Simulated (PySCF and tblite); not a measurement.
The numbers below are computed, except where a source is named.
C₇H₁₀F₂O, numbered as in [O:1]=[C:2]1[CH2:3][CH2:4][CH:5]([CH:6]([F:7])[F:8])[CH2:9][CH2:10]1.

Conformers came from 90 starts (ETKDG and KDG, MMFF94s, GFN2-xTB); geometries are GFN2-xTB. Energies: PBE0-D3(BJ)/pcSseg-1, with GFN2-xTB thermal terms (modes under about 100 cm⁻¹ blended into free rotors). Symmetry numbers and mirror images are counted. Conformers within 3 kcal/mol (GFN2-xTB free energy) were kept, 6 at most. GIAO shieldings: PBE0/pcSseg-1. Shifts are against TMS (¹H), TMS (¹³C), CFCl3 (¹⁹F) at the same level; of two unlike H on one atom, a is the less shielded. Codes: tblite and PySCF.

Problem. List the conformer-averaged shifts at 298.15 K.

Solution. ¹H: 6.10 (H6, 1H), 2.45 (H3a/H10a, 2H), 2.26 (H3b/H10b, 2H), 2.16 (H4a/H9a, 2H), 1.89 (H5, 1H), 1.68 (H4b/H9b, 2H) ppm. ¹³C: 212.3 (C2), 124.7 (C6), 45.0 (C5), 43.2 (C3/C10), 29.7 (C4/C9) ppm. ¹⁹F: -145.9 (F7/F8) ppm.

Problem. How do the conformers differ?

Solution. Torsions listed: C4–C5–C6–F7. The 6-ring runs over atoms 2–3–4–5–9–10. Of a mirror pair one member is shown.
```json
{"conformer": "1", "shape": "6-ring chair (all substituents equatorial); -62°", "weight %": "58.5"}
{"conformer": "2", "shape": "6-ring chair (all substituents equatorial); -178°", "weight %": "29.7"}
{"conformer": "3", "shape": "6-ring chair (C6 axial); -62°", "weight %": "7.6"}
{"conformer": "4", "shape": "6-ring chair (C6 axial); -176°", "weight %": "2.8"}
{"conformer": "5", "shape": "6-ring twist-boat (ring torsions -61, 26, 34, -63, 28, 32°); -63°", "weight %": "1.1"}
```

Not shown: 1 more, 0.4 % in all.

```json
{"signal": "H3a/H10a", "1": "2.42", "2": "2.40", "3": "2.86", "4": "2.37", "5": "2.48", "average": "2.45"}
{"signal": "H3b/H10b", "1": "2.23", "2": "2.32", "3": "2.18", "4": "2.26", "5": "2.26", "average": "2.26"}
{"signal": "H4a/H9a", "1": "2.13", "2": "2.32", "3": "1.89", "4": "1.85", "5": "1.77", "average": "2.16"}
{"signal": "H4b/H9b", "1": "1.74", "2": "1.30", "3": "2.40", "4": "2.44", "5": "2.10", "average": "1.68"}
{"signal": "H5", "1": "1.83", "2": "1.97", "3": "1.89", "4": "2.05", "5": "2.11", "average": "1.89"}
{"signal": "H6", "1": "6.20", "2": "5.76", "3": "6.41", "4": "6.60", "5": "6.17", "average": "6.10"}
{"signal": "C2", "1": "212.1", "2": "212.4", "3": "213.2", "4": "212.2", "5": "215.0", "average": "212.3"}
{"signal": "C3/C10", "1": "43.4", "2": "43.4", "3": "42.0", "4": "40.5", "5": "39.5", "average": "43.2"}
{"signal": "C4/C9", "1": "29.0", "2": "31.4", "3": "29.6", "4": "30.0", "5": "21.3", "average": "29.7"}
{"signal": "C5", "1": "45.6", "2": "45.9", "3": "40.4", "4": "40.8", "5": "39.4", "average": "45.0"}
{"signal": "C6", "1": "123.8", "2": "126.3", "3": "127.2", "4": "121.9", "5": "124.5", "average": "124.7"}
{"signal": "F7/F8", "1": "-148.8", "2": "-142.1", "3": "-137.4", "4": "-148.7", "5": "-149.8", "average": "-145.9"}
```

Problem. Which signal moves most, for its nucleus, between 200 and 400 K through the change of populations alone?

Solution. H4b/H9b: 1.64 ppm at 200 K, 1.66 ppm at 250 K, 1.68 ppm at 298.15 K, 1.71 ppm at 350 K, 1.73 ppm at 400 K.

Unscaled ¹⁹F shifts at such levels can be off by tens of ppm; differences between conformers or isomers are more reliable. Shifts are unscaled: against experiment ¹³C can be off by 15 ppm or more and ¹H by 0.8 ppm. For its torsions the set is small; conformers may be missing.


Conformer gaps in pcSseg-1 on xTB geometries can be 2 kcal/mol off for S=O, P=O and other polar bonds.

Cost: the calculation behind this (20 atoms in its input) needed 4 min of wall time on one thread of Arm Neoverse V2. The host was shared with other jobs, which can slow a run.
